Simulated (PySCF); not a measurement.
C4H12Ge2.
SMILES with atom numbers: `[CH2:1]=[CH:2][CH2:3][GeH2:4][CH2:5][GeH3:6]` (hydrogens: H7, H8 on C1; H9 on C2; H10, H11 on C3; H12, H13 on Ge4; H14, H15 on C5; H16, H17, H18 on Ge6)

Level: PBE0/pcSseg-1 and wB97X-D/def2-SVPD in PySCF, non-relativistic, on one gas-phase PBE0-D3(BJ)/def2-SVP geometry that isn't relaxed in the solvent. The solvent is an IEF-PCM continuum (van der Waals radii × 1.2). Specific hydrogen bonds and non-electrostatic terms are outside this model. Spin–orbit coupling is left out although an atom past zinc is present.

Gas phase at PBE0/pcSseg-1: HOMO -7.05 eV, LUMO 0.11 eV, dipole 0.32 D.

Question: What does the continuum do to the energy, the frontier levels and the dipole at PBE0/pcSseg-1 in acetone and dimethylsulfoxide?

Answer: 
```tsv
solvent	ε	E(solvent) − E(gas) (kcal/mol)	polarisation term (kcal/mol)	distortion of the solute (kcal/mol)	HOMO (eV)	LUMO (eV)	dipole (D)
acetone	20.49	-1.90	-2.07	0.17	-7.00	0.17	0.38
dimethylsulfoxide	46.83	-2.00	-2.19	0.19	-7.00	0.17	0.38
```

The first energy column is the sum of the next two and covers electrostatics alone. From acetone to dimethylsulfoxide the lowering changes by a factor 1.05, Onsager's factor (ε − 1)/(2ε + 1) by 1.04 and ε itself by 2.3.

Question: Which Hirshfeld charges (PBE0/pcSseg-1) respond most in acetone (means over atoms taken as equivalent)?

Answer: 
| atoms | environment | gas (e) | solvent (e) | change |
| --- | --- | --- | --- | --- |
| C1 | terminal =CH2 carbon | -0.114 | -0.125 | -0.011 |
| H14/H15 | methylene hydrogen | +0.037 | +0.041 | +0.004 |
| H9 | vinylic hydrogen | +0.039 | +0.043 | +0.004 |
| H10/H11 | methylene hydrogen | +0.041 | +0.044 | +0.003 |
| H12/H13 | Ge–H hydrogen | -0.078 | -0.081 | -0.003 |
| C2 | alkene CH carbon | -0.042 | -0.044 | -0.002 |
| H16/H17/H18 | Ge–H hydrogen | -0.073 | -0.075 | -0.002 |
| C5 | sp3 carbon bound to germanium | -0.235 | -0.233 | +0.002 |

Gas phase at wB97X-D/def2-SVPD: HOMO -8.87 eV, LUMO 1.67 eV, dipole 0.28 D.

Question: What does the continuum do to the energy, the frontier levels and the dipole at wB97X-D/def2-SVPD in acetone?

Answer: 
```tsv
solvent	ε	E(solvent) − E(gas) (kcal/mol)	polarisation term (kcal/mol)	distortion of the solute (kcal/mol)	HOMO (eV)	LUMO (eV)	dipole (D)
acetone	20.49	-1.91	-2.12	0.21	-8.81	1.78	0.37
```

Question: How does the static polarisability (wB97X-D/def2-SVPD, frozen core, with the continuum's full static response) change?

Answer: 
```tsv
medium	isotropic (au)	principal values (au)	⟨r²⟩ of the electrons (bohr²)
gas	112.9	95.7, 108.9, 134.2	1800.2
acetone	155.6	137.0, 151.9, 177.7	1801.0
```

The isotropic value in acetone is 1.38 times the gas-phase one; no cavity-field correction is applied. ⟨r²⟩ is taken about the centre of nuclear charge.

The values belong to the conformer `[CH2:1]=[CH:2][CH2:3][GeH2:4][CH2:5][GeH3:6]`: C1–C2–C3–Ge4 -103°, C2–C3–Ge4–C5 -50°, C3–Ge4–C5–Ge6 -59°.

Note: wB97X-D ran without an empirical dispersion term, which enters the total energy and its gradient alone.

Wall times with 18 atoms in the input: PBE0/pcSseg-1 NMR shielding (3 runs), 31 to 36 s each; TDDFT wB97X-D/def2-SVPD (2 runs), 56 s to 2.1 min each. They ran on one thread of Arm Neoverse V2. The times give a sense of scale, and aren't a controlled comparison. The hosts were shared, so the times are rough.
